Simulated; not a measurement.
Molecular dynamics of Si16F, charge -1

Input:

```yaml
crystal:
  lattice:
    - [0.0, 5.43, 5.43]
    - [5.43, 0.0, 5.43]
    - [5.43, 5.43, 0.0]
  atoms:
    - { symbol: Si, position: [0.00251482, -0.00075983, -0.00105033] }
    - { symbol: Si, position: [0.1256622, 0.12425219, 0.12422207] }
    - { symbol: Si, position: [0.00031504, -0.00119717, 0.50021889] }
    - { symbol: Si, position: [0.12542418, 0.12460047, 0.62536287] }
    - { symbol: Si, position: [-0.00018, 0.50008089, -5.719e-05] }
    - { symbol: Si, position: [0.12562393, 0.62578326, 0.1242755] }
    - { symbol: Si, position: [0.0004133, 0.50068515, 0.50031655] }
    - { symbol: Si, position: [0.12537132, 0.62458561, 0.62566951] }
    - { symbol: Si, position: [0.49893457, -0.00087248, -0.00114069] }
    - { symbol: Si, position: [0.62478433, 0.12523341, 0.12462214] }
    - { symbol: Si, position: [0.49905285, -0.000733, 0.50235664] }
    - { symbol: Si, position: [0.62430432, 0.1243307, 0.625551] }
    - { symbol: Si, position: [0.49895817, 0.50295416, -0.0011184] }
    - { symbol: Si, position: [0.62403349, 0.6259476, 0.12402946] }
    - { symbol: Si, position: [0.49962509, 0.5002187, 0.4998614] }
    - { symbol: Si, position: [0.62435911, 0.62573225, 0.62551138] }
    - { symbol: F, position: [0.87376118, 0.3763377, 0.37283119] }
total_charge: -1
basis:
  ecutwfc: 420.0
kpoints:
  mp_grid: { grid: [2, 2, 2] }
hamiltonian:
  xc: pbe
  pseudopotentials: { kind: paw, paw: { folder: soft_1 } }
scf:
  occupations: { method: fermi_dirac, width: 0.02 }
  lower_state_search: "off"
md:
  timestep: 2
  n_steps: 160
  ensemble: nve
  temperature: 1800.0
  initial_velocities: maxwell_boltzmann
  seed: 670303
```

Launched with:

```bash
$ dft run input.yaml --threads 1 --pin off --max-ram 3072MiB --backend cpu --events-out ev --progress --plain --runs-dir out
```

It starts from a partly relaxed structure (largest force component 0.06 eV/Å).

Output, in part (step lines):

```
md step     0: t =     0.00 fs  T =  1800.0 K  F+E_penalty+E_count = -10971.83880133 eV  E_kin = 3.722688 eV  conserved = -10968.11611336 eV  (12 SCF iters)
md step     1: t =     2.00 fs  T =  1763.6 K  F+E_penalty+E_count = -10971.76273487 eV  E_kin = 3.647471 eV  conserved = -10968.11526407 eV  (7 SCF iters)
md step     2: t =     4.00 fs  T =  1662.3 K  F+E_penalty+E_count = -10971.55137660 eV  E_kin = 3.437961 eV  conserved = -10968.11341520 eV  (7 SCF iters)
md step     3: t =     6.00 fs  T =  1509.5 K  F+E_penalty+E_count = -10971.23268803 eV  E_kin = 3.121952 eV  conserved = -10968.11073599 eV  (8 SCF iters)
md step     4: t =     8.00 fs  T =  1325.5 K  F+E_penalty+E_count = -10970.84812078 eV  E_kin = 2.741264 eV  conserved = -10968.10685725 eV  (8 SCF iters)
md step     5: t =    10.00 fs  T =  1133.9 K  F+E_penalty+E_count = -10970.44980775 eV  E_kin = 2.345101 eV  conserved = -10968.10470631 eV  (6 SCF iters)
md step     6: t =    12.00 fs  T =   953.0 K  F+E_penalty+E_count = -10970.07403891 eV  E_kin = 1.970929 eV  conserved = -10968.10310989 eV  (7 SCF iters)
md step     7: t =    14.00 fs  T =   796.2 K  F+E_penalty+E_count = -10969.74798588 eV  E_kin = 1.646601 eV  conserved = -10968.10138443 eV  (8 SCF iters)
[... lines left out ...]
md step   160: t =   320.00 fs  T =   803.7 K  F+E_penalty+E_count = -10969.76837451 eV  E_kin = 1.662221 eV  conserved = -10968.10615343 eV  (7 SCF iters)
```

The steps, from the saved trajectory:

| time (fs) | T (K) | potential energy less start (eV) | conserved less start (meV/atom) |
| --- | --- | --- | --- |
| 0 | 1800 | 0.000 | 0.00 |
| 10 | 1134 | 1.389 | 0.67 |
| 20 | 572 | 2.556 | 0.92 |
| 30 | 913 | 1.844 | 0.54 |
| 40 | 1171 | 1.306 | 0.31 |
| 50 | 698 | 2.289 | 0.60 |
| 60 | 309 | 3.098 | 0.86 |
| 70 | 648 | 2.392 | 0.50 |
| 80 | 822 | 2.030 | 0.45 |
| 90 | 654 | 2.382 | 0.70 |
| 100 | 746 | 2.191 | 0.62 |
| 110 | 936 | 1.794 | 0.47 |
| 120 | 842 | 1.992 | 0.61 |
| 130 | 861 | 1.954 | 0.73 |
| 140 | 1212 | 1.223 | 0.38 |
| 150 | 1104 | 1.448 | 0.47 |
| 160 | 706 | 2.275 | 0.76 |
| 170 | 802 | 2.076 | 0.73 |
| 180 | 1256 | 1.131 | 0.33 |
| 190 | 1082 | 1.494 | 0.46 |
| 200 | 625 | 2.444 | 0.82 |
| 210 | 782 | 2.114 | 0.53 |
| 220 | 945 | 1.777 | 0.45 |
| 230 | 782 | 2.116 | 0.59 |
| 240 | 631 | 2.429 | 0.67 |
| 250 | 736 | 2.211 | 0.65 |
| 260 | 989 | 1.685 | 0.47 |
| 270 | 988 | 1.687 | 0.49 |
| 280 | 869 | 1.937 | 0.63 |
| 290 | 932 | 1.804 | 0.49 |
| 300 | 937 | 1.794 | 0.53 |
| 310 | 863 | 1.947 | 0.58 |
| 320 | 804 | 2.070 | 0.59 |

The run went to its last step. The conserved energy stayed within 0.95 meV per atom of its start (net change 0.59 meV per atom), so the integration is sound. Over the second half the temperature averaged 0.48 of the 1800 K drawn at the start: a run that starts near a minimum puts about half its kinetic energy into the potential. A run of 0.32 ps of so small a system gives no equilibrium averages. Limits of this set-up: coarse k mesh, a small cell, in which the defect meets its images, charged cell in a uniform background, uncorrected.

Mean squared displacements from the first frame to the last, about the centre of mass: Si 0.06 Å², F 0.21 Å².

Last frame:

```xyz
17
Lattice="0.0000 5.4300 5.4300 5.4300 0.0000 5.4300 5.4300 5.4300 0.0000" Properties=species:S:1:pos:R:3
Si 0.035 0.293 0.036
Si 1.279 1.587 1.461
Si 2.636 2.692 -0.099
Si 4.081 4.315 1.395
Si 2.897 0.133 2.670
Si 4.098 1.512 4.023
Si 5.509 2.788 2.600
Si 6.970 4.051 3.896
Si -0.189 2.848 2.747
Si 1.380 4.044 4.078
Si 2.850 5.370 2.962
Si 4.073 6.803 4.113
Si 2.455 2.403 5.319
Si 3.900 3.966 6.512
Si 5.524 5.157 5.520
Si 6.743 6.600 6.932
F 4.149 6.366 6.987
```

Time of the run: 11 min on 1 thread of Intel(R) Xeon(R) Platinum 8375C CPU @ 2.90GHz (Ice Lake), on a shared host, peak memory 0.66 GiB.
